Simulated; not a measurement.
Ts, 117 electrons, occupied as [Rn] 5f14 6d10 7s2 7p5 (a chosen configuration; the ground configuration is not known). All-electron calculation, scalar-relativistic Kohn-Sham, PBEsol, spin-polarised, spherical densities, point nucleus; open shells are filled with parallel spins first (spin-orbit coupling, left out, can overturn this in heavy ions). Program: a radial shooting solver on a logarithmic mesh with Libxc functionals.

Unscreened Slater integrals over Kohn-Sham orbitals (cm^-1). They are taken over the spin-up orbitals.

\begin{tabular}{lr}
integral & value \\ \hline
F0(7p,7p) & 69797 \\
F2(7p,7p) & 37738 \\
F0(7p,7s) & 81498 \\
G1(7p,7s) & 37089 \\
F0(7p,6d) & 85872 \\
F2(7p,6d) & 28826 \\
G1(7p,6d) & 11371 \\
G3(7p,6d) & 9433.8 \\
F0(7s,7s) & 106610 \\
F0(7s,6d) & 120000 \\
G2(7s,6d) & 40500 \\
F0(6d,6d) & 146250 \\
F2(6d,6d) & 78806 \\
F4(6d,6d) & 53546 \\
\end{tabular}

Derived for the open shells (J is the average intra-shell exchange parameter used in DFT+U). 7p: J = F2/5 = 7548 cm^-1.

Timing: the calculation behind this needed 0.47 s of wall time on one thread (processor not recorded).
